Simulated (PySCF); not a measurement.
# C₃H₇NO₂Si₂: full NMR table

```
Formula                               : C3H7NO2Si2
SMILES                                : N#C[C@@]([SiH3])(C=O)O[SiH3]
InChI                                 : InChI=1S/C3H7NO2Si2/c4-1-3(7,2-5)6-8/h2H,7-8H3/t3-/m1/s1
Point group of the computed structure : C1
Degrees of unsaturation               : 3
Carbon signals                        : 3
Proton signals                        : 3
```

Numbering as in the mapped SMILES `[N:1]#[C:2][C@@:3]([SiH3:4])([CH:5]=[O:6])[O:7][SiH3:8]`. Hydrogens are named by the atom that carries them.

Theoretical values (PySCF 2.14): shielding tensors at PBE0/pcSseg-1 (GIAO), geometry: GFN2-xTB. No relativistic terms, one averaged value for each set of equivalent atoms, one computed conformer, isolated molecule.

δ = σ(ref) − σ, references computed at the same level: 1H and 13C and 29Si against TMS; NH3 for 15N; 17O against H2O.

| carbon | δC, type | δH (multiplicity) | HMBC from (2–3 bonds) | span of the C tensor (ppm) |
| --- | --- | --- | --- | --- |
| C2 | 118.3, C | – | H(C5), H(Si4) | 341 |
| C3 | 71.0, C | – | H(C5), H(Si8), H(Si4) | 78 |
| C5 | 201.4, CH | 9.65 (s) | H(Si4) | 202 |

Other nuclei:
```tsv
atoms	nucleus	environment	δ (ppm)	σ (ppm)
H(Si8)	1H	hydrogen on a silicon bonded to O	5.15	26.57
H(Si4)	1H	hydrogen on a silicon bonded to C	4.26	27.45
Si8	29Si	silicon bonded to O, 3 H	-36.2	385.4
Si4	29Si	silicon bonded to C, 3 H	-48.8	397.9
N1	15N	nitrile nitrogen	322.6	-54.9
O6	17O	aldehyde oxygen	621.3	-285.2
O7	17O	oxygen bonded to C, Si	20.0	316.1
```

Carbon types of the structure: 2 × C, 1 × CH, leaving 6 H on heteroatoms. δC 201.4: aldehyde carbonyl carbon; low-lying n→π* states of the double bond to the heteroatom give a large paramagnetic term (-265 ppm). δC 118.3: nitrile carbon; C≡N carbons fall here, among the sp2 signals but without a proton. δC 71.0: fully substituted sp3 carbon bonded to O and Si, α to a carbonyl; deshielded by the electronegative neighbour. δH 9.65: hydrogen on an aldehyde carbonyl carbon; the formyl region, downfield of aromatic protons. δH 5.15: hydrogen on a silicon bonded to O.

Shifts are as computed. Against solution values, carbons near 30 ppm lie about +3 ppm off and those near 130 ppm about +5 ppm. Of 1309 compounds with measured shifts, 239 miss one by over three times the rms of a fit or turn the order of signals round; such compounds aren't used in these exercises. Unscaled 17O shifts of doubly bonded oxygen tend to come out too high, by tens of ppm or more. Experimental scales use liquid or dissolved standards, which lie at an offset from isolated NH3 (liquid NH3: subtract about 20 ppm) and H2O (liquid H2O: subtract about 36 ppm). Unscaled 15N shifts of sp2 nitrogen come out 20 to 40 ppm too high even then. Multiplicities follow the n + 1 count of equivalent neighbours, as no J values were calculated; m marks all less simple cases, F and P coupling included.

The PBE0/pcSseg-1 NMR shielding run behind this (15 atoms in its input) took 53 s on one thread of Arm Neoverse N1, with a peak memory of 0.83 GiB. The host was shared with other jobs.
